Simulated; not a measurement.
Minus the highest occupied eigenvalue as an estimate of the ionisation energy, At60+ to At79+. The LB94 potential has the -1/r tail that LDA and GGA lack but no energy functional. Method: non-relativistic Kohn-Sham, LB94 model potential, spin-polarised, spherical densities, point nucleus; open shells are filled with parallel spins first (spin-orbit coupling, left out, can overturn this in heavy ions); relativity is left out, which matters for an element this heavy; computed with a radial shooting solver on a logarithmic mesh with Libxc functionals.

At60+: configuration [Ar] 3d7; HOMO 3d down; -e(HOMO) (eV) 6429.8; <r> (bohr) 0.147; IE, NIST (eV) 6445; kind theory
At61+: configuration [Ar] 3d6; HOMO 3d down; -e(HOMO) (eV) 6583.3; <r> (bohr) 0.146; IE, NIST (eV) 6604; kind theory
At62+: configuration [Ar] 3d5; HOMO 3d up; -e(HOMO) (eV) 6771.2; <r> (bohr) 0.145; IE, NIST (eV) 6759; kind theory
At63+: configuration [Ar] 3d4; HOMO 3d up; -e(HOMO) (eV) 6929.5; <r> (bohr) 0.144; IE, NIST (eV) 7068; kind theory
At64+: configuration [Ar] 3d3; HOMO 3d up; -e(HOMO) (eV) 7088.9; <r> (bohr) 0.144; IE, NIST (eV) 7230; kind theory
At65+: configuration [Ar] 3d2; HOMO 3d up; -e(HOMO) (eV) 7249.3; <r> (bohr) 0.143; IE, NIST (eV) 7410; kind theory
At66+: configuration [Ar] 3d1; HOMO 3d up; -e(HOMO) (eV) 7410.4; <r> (bohr) 0.142; IE, NIST (eV) 7570; kind theory
At67+: configuration [Ar]; HOMO 3p; -e(HOMO) (eV) 7851.7; <r> (bohr) 0.165; IE, NIST (eV) 8030; kind theory
At68+: configuration [Ne] 3s2 3p5; HOMO 3p down; -e(HOMO) (eV) 7991.0; <r> (bohr) 0.164; IE, NIST (eV) 8180; kind theory
At69+: configuration [Ne] 3s2 3p4; HOMO 3p down; -e(HOMO) (eV) 8130.5; <r> (bohr) 0.163; IE, NIST (eV) 8330; kind theory
At70+: configuration [Ne] 3s2 3p3; HOMO 3p up; -e(HOMO) (eV) 8293.4; <r> (bohr) 0.163; IE, NIST (eV) 8480; kind theory
At71+: configuration [Ne] 3s2 3p2; HOMO 3p up; -e(HOMO) (eV) 8435.3; <r> (bohr) 0.162; IE, NIST (eV) 9330; kind theory
At72+: configuration [Ne] 3s2 3p1; HOMO 3p up; -e(HOMO) (eV) 8577.3; <r> (bohr) 0.161; IE, NIST (eV) 9500; kind theory
At73+: configuration [Ne] 3s2; HOMO 3s; -e(HOMO) (eV) 8867.6; <r> (bohr) 0.171; IE, NIST (eV) 9830; kind theory
At74+: configuration [Ne] 3s1; HOMO 3s up; -e(HOMO) (eV) 9009.3; <r> (bohr) 0.170; IE, NIST (eV) 9990; kind theory
At75+: configuration [Ne]; HOMO 2p; -e(HOMO) (eV) 20838; <r> (bohr) 0.0620; IE, NIST (eV) 21210; kind theory
At76+: configuration [He] 2s2 2p5; HOMO 2p down; -e(HOMO) (eV) 21205; <r> (bohr) 0.0617; IE, NIST (eV) 21600; kind theory
At77+: configuration [He] 2s2 2p4; HOMO 2p down; -e(HOMO) (eV) 21569; <r> (bohr) 0.0614; IE, NIST (eV) 22030; kind theory
At78+: configuration [He] 2s2 2p3; HOMO 2p up; -e(HOMO) (eV) 22027; <r> (bohr) 0.0610; IE, NIST (eV) 22420; kind theory
At79+: configuration [He] 2s2 2p2; HOMO 2p up; -e(HOMO) (eV) 22402; <r> (bohr) 0.0607; IE, NIST (eV) 25580; kind theory

Reference values: NIST Atomic Spectra Database (exp. = measured, semi-emp. = semi-empirical, theory = theoretical value adopted there). Relativity is left out here, which matters for elements this heavy. Open shells are spherical and high-spin; term and fine-structure splittings are not resolved. For the highly charged ions the gap to NIST does not measure LB94 alone. Relativity, which these runs lack, binds the s electron of At74+ more strongly by about 850 eV (Dirac minus Schroedinger energy of a one-electron ion with the same level; inner penetration adds to it), while NIST minus -e(HOMO) is 980.72 eV. Steps in the NIST column where removal passes from j = l + 1/2 to j = l - 1/2 have no counterpart in these runs.

Cost: 20 timed runs behind this took 0.1 to 0.2 s of wall time each (median 0.17 s), on one thread (processor not recorded).
